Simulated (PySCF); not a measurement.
Unrelated species, one level of theory. Computed with PySCF 2.14.0, density-fitted response routines, TDDFT B3LYP/def2-SVPD, vertical, gas phase, core orbitals frozen in the response. Geometries: PBE0-D3(BJ)/def2-SVP; one conformer of each isolated species. Triplets are in the Tamm–Dancoff approximation. Relativistic effects are left out although some hold elements past zinc.

Question: Rank by computed lowest singlet excitation energy, highest first.
A. `[O+]#[C-]->[Ni](<-[AsH3])(<-[AsH3])<-[AsH3]`
B. `FB(F)c1ccc(Br)cc1`
C. `[CH](C)(C)[AlH][Br]`
D. `C[CH](C)[Ge]([Cl])([Cl])[Cl]`
E. `BNBCCC`

Answer: D (6.13 eV), E (5.96 eV), B (4.90 eV), C (4.63 eV), A (3.78 eV).

```json
{"SMILES": "C[CH](C)[Ge]([Cl])([Cl])[Cl]", "S1 (eV)": "6.13", "LUMO (eV)": "-1.63", "gap (eV)": "6.91", "α (au)": "108.8", "T1 (eV)": "5.48", "f (S1)": "0.000", "S1 mainly": "H-1→L (99%)"}
{"SMILES": "BNBCCC", "S1 (eV)": "5.96", "LUMO (eV)": "-1.23", "gap (eV)": "7.15", "α (au)": "77.3", "T1 (eV)": "5.55", "f (S1)": "0.000", "S1 mainly": "H→L (95%)"}
{"SMILES": "FB(F)c1ccc(Br)cc1", "S1 (eV)": "4.90", "LUMO (eV)": "-2.01", "gap (eV)": "5.31", "α (au)": "107.1", "T1 (eV)": "–", "f (S1)": "0.006", "S1 mainly": "H-1→L (59%)"}
{"SMILES": "C[CH](C)[AlH][Br]", "S1 (eV)": "4.63", "LUMO (eV)": "-1.56", "gap (eV)": "5.70", "α (au)": "87.0", "T1 (eV)": "–", "f (S1)": "0.001", "S1 mainly": "H→L (100%)"}
{"SMILES": "[O+]#[C-]->[Ni](<-[AsH3])(<-[AsH3])<-[AsH3]", "S1 (eV)": "3.78", "LUMO (eV)": "-0.64", "gap (eV)": "5.12", "α (au)": "153.4", "T1 (eV)": "3.33", "f (S1)": "0.000", "S1 mainly": "H-1→L/L+1 (≥38%)"}
```

H and L stand for HOMO and LUMO; a dash means that no computed state gives the value. A slash joins orbitals within 0.01 eV of each other, whose weights are summed (≥ marks a lower bound).

Timing: 5 timed runs behind this (TDDFT B3LYP/def2-SVPD; inputs of 13 to 17 atoms) took 29 s to 12 min of wall time each (median 2.4 min), on one thread of various AMD EPYC and Arm Neoverse processors (where recorded). Some hosts were shared, so the times are rough.
